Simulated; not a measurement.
Reactions of CH$_{4}$ClFSSi (`C[Si](F)(S)Cl`).

Computed with an electronic-structure code on PBE0-D4/def2-TZVP structures; ΔE is electronic, products minus reactants. CCSD(T)/CBS is the MP2 limit (def2-TZVPP, def2-QZVPP) plus CCSD(T) − MP2 in def2-TZVPP, frozen cores. This one scheme is used for every species. Functionals use def2-TZVPP. B3LYP here is the variant with VWN-RPA as its local correlation; programs differ in this. Elements past krypton have def2 core potentials. For In, Se outer-core shells are correlated without core-valence functions, which leaves a few kJ/mol of doubt a bond. Scalar relativity is left out up to krypton. One conformer a species, not always the lowest. Close contacts that the SMILES don't draw, and that count in the energies: S···B 2.10 Å in `B[Si](C)(F)S`; O···B 1.65 Å in `BC(O)OC`.

```tsv
reaction	ωB97M-V (eV)	B2PLYP (eV)	PBE-D4 (eV)	B3LYP-D4 (eV)
`C[Si](F)(S)Cl` + `N#[C][In]([Cl])[Cl]` → `C[Si](S)(Cl)Cl` + `N#[C][In]([F])[Cl]`	1.09	1.12	0.97	1.08
`C[Si](F)(S)Cl` + `[BH2][AlH][O]C` → `B[Si](C)(F)S` + `C[O][AlH][Cl]`	-0.92	-0.89	-1.14	-0.88
`C[Si](F)(S)Cl` + `O[SiH](F)[SeH]` → `C[Si](F)(Cl)[SeH]` + `O[SiH](F)S`	0.00	0.00	0.00	0.00
`C[Si](F)(S)Cl` + `BC(O)OC` → `B[Si](C)(F)Cl` + `COC(O)S`	1.46	1.40	1.48	1.36
`C[Si](F)(S)Cl` + `C=[CH][In]([F])[F]` → `C=C[Si](C)(F)Cl` + `[F][In]([F])[SH]`	-0.36	-0.36	-0.33	-0.38
`C[Si](F)(S)Cl` + `C[Si]SC` → `C[Si](C)(F)S` + `CS[Si]Cl`	-0.26	-0.27	-0.28	-0.30
`C[Si](F)(S)Cl` + `[AlH2][O][SiH2][AlH2]` → `C[Si](F)(Cl)[O][AlH2]` + `[AlH2][SiH2]S`	-0.44	-0.43	-0.41	-0.42
`C[Si](F)(S)Cl` + `OC(O)O` → `C[SiH](S)Cl` + `OC(O)(O)F`	1.65	1.73	1.60	1.71
`C[Si](F)(S)Cl` + H₂ → `C[SiH](S)Cl` + H–F	1.35	1.33	1.26	1.34
`C[Si](F)(S)Cl` + CH₄ → `C[Si](C)(S)Cl` + H–F	1.50	1.57	1.39	1.52
```

Problem. Give the CCSD(T)/CBS values in the same order. (An estimate is asked.)

Solution. The program gave: 1.09, -0.87, 0.00, 1.38, -0.35, -0.24, -0.46, 1.76, 1.29, 1.44 eV.

Largest T1 diagnostic: 0.016, for `[F][In]([F])[SH]`.

Wall times of runs on species here (2 to 12 atoms): PBE-D4/def2-TZVPP single point (29 runs), 0.1 to 4.9 s each on 2 to 4 threads, plus one NVIDIA H100 GPU for one of the runs; PBE0-D4/def2-TZVP vibrational analysis (23 runs), 0.15 s to 5.4 min each on 2 to 4 threads. They ran on various AMD EPYC, Arm Neoverse and Intel Xeon processors (where recorded). Some hosts and some GPUs were shared, and the program was a development build.
